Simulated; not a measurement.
Reactions of `C[SiH2][AlH][CH2]O`.

Calculated with an electronic-structure code (gas phase, PBE0-D4/def2-TZVP geometries, no zero-point term in ΔE). CBS: MP2 limit from def2 TZ/QZ plus the TZ coupled-cluster correction, frozen cores. This one scheme is used for every species, atoms too. Open shells (•) are unrestricted, without spin–orbit coupling. Spin–orbit coupling would lower the free atoms: a little for Al, C, O, Si. One conformer a species, not always the lowest. Close contacts that the SMILES don't draw, and that count in the energies: Cl···Al 2.46 Å in `C[SiH2][AlH][CH2]Cl`.

```csv
reaction,CCSD/CBS(def2) (kJ/mol),CCSD(T)/CBS(def2) (kJ/mol)
`C[SiH2][AlH][CH2]O` + `C#CC` → `C#C[CH2][AlH][CH2]O` + `C[SiH3]`,7,7
`C[SiH2][AlH][CH2]O` + `BC` → `C[BH][AlH][SiH2]C` + CH₃OH,13,13
`C[SiH2][AlH][CH2]O` + CH₄ → `[CH3][AlH][SiH2]C` + CH₃OH,-10,-10
`C[SiH2][AlH][CH2]O` → Al• + 2 C• + 9 H• + O• + Si•,4654,4709
`C[SiH2][AlH][CH2]O` → `[CH2]` (triplet) + `C[SiH2][AlH][OH]`,205,217
`C[SiH2][AlH][CH2]O` + HCl → `C[SiH2][AlH][CH2]Cl` + H₂O,-62,-66
`C[SiH2][AlH][CH2]O` → `CO[SiH2][AlH][CH3]`,-99,-98
`C[SiH2][AlH][CH2]O` → `[CH3][AlH][O]C[SiH3]`,-146,-145
`C[SiH2][AlH][CH2]O` → `C[SiH2][Al]([CH3])[OH]`,-263,-264
`C[SiH2][AlH][CH2]O` + H₂O → `C[SiH2][AlH][OH]` + CH₃OH,-160,-158
```

Largest T1 diagnostic: 0.018, for Al•.

Wall times of runs on species here (2 to 15 atoms): PBE0-D4/def2-TZVP relaxation (17 runs), 0.65 s to 2.4 min each; PBE0-D4/def2-TZVP vibrational analysis (12 runs), 0.8 s to 4.7 min each. They ran on 2 to 4 threads of various AMD EPYC, Arm Neoverse and Intel Xeon processors (where recorded). Some hosts were shared, so the times are rough. The program was a development build.
